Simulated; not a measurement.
The numbers below are computed, except where a source is named.
The zirconium ion Zr3+, 37 electrons, occupied as [Kr] 4d1. Level of theory: Dirac Kohn-Sham, SOGGA, spin-unpolarised, spherical densities, point nucleus; open shells fill j = l - 1/2 first (a radial shooting solver on a logarithmic mesh with Libxc functionals).

Spin-orbit splittings of the eigenvalues, e(l+1/2) - e(l-1/2), with zeta = 2 splitting/(2l+1) and mean radii in bohr:

shell  occ.  splitting (eV)  zeta (eV)  <r> j=l-1/2  <r> j=l+1/2
2p        6           85.77      57.18       0.1387       0.1431
3p        6           13.67      9.112       0.4551       0.4656
3d       10           2.498     0.9993       0.4504       0.4539
4p        6           1.847      1.232        1.322        1.350
4d        1          0.1885    0.07540        1.824        1.836
5p        0          0.3148     0.2099        3.346        3.397

The run behind this took 0.15 s of wall time on one thread (processor not recorded).
